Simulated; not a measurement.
Reactions of C$_{2}$H$_{6}$BBrO, SMILES `OBCCBr`.

Computed with an electronic-structure code on PBE0-D4/def2-TZVP structures; ΔE is electronic, products minus reactants. CCSD(T)/CBS is the MP2 limit (def2-TZVPP, def2-QZVPP) plus CCSD(T) − MP2 in def2-TZVPP, frozen cores. This one scheme is used for every species. For Br outer-core shells are correlated without core-valence functions, which leaves a few kJ/mol of doubt a bond. Scalar relativity is left out up to krypton. One conformer a species, not always the lowest.

Order these by ΔE at CCSD(T)/CBS, lowest first. (Best estimate.)
A. `OBCCBr` + H₂O → `OBCCO` + HBr
B. `OBCCBr` + H–F → `OBCF` + `CBr`
C. `OBCCBr` + CH₃SH → `CSBO` + `CCBr`
D. `OBCCBr` + HCl → `OBCCCl` + HBr
E. `OBCCBr` + `N#CO` → `N#COBO` + `CCBr`
F. `OBCCBr` + `FC[SiH3]` → `FC[SiH2]CBr` + `CBO`
G. `OBCCBr` + `O[SiH2][SiH3]` → `OBO[SiH2][SiH3]` + `CCBr`
H. `OBCCBr` + H₂ → `BO` + `CCBr`

G (-137.2 kJ/mol), E (-122.3 kJ/mol), C (-69.3 kJ/mol), F (-38.7 kJ/mol), H (-13.6 kJ/mol), D (+10.0 kJ/mol), A (+43.8 kJ/mol), B (+73.4 kJ/mol).

Largest T1 diagnostic: 0.015, for `N#COBO`.

Wall times of runs on species here (2 to 12 atoms): PBE0-D4/def2-TZVPP single point (21 runs), 0.05 to 6 s each; PBE0-D4/def2-TZVP vibrational analysis (17 runs), 0.15 s to 2.8 min each. They ran on 2 to 4 threads of various AMD EPYC, Arm Neoverse and Intel Xeon processors (where recorded). Some hosts were shared, and the program was a development build.
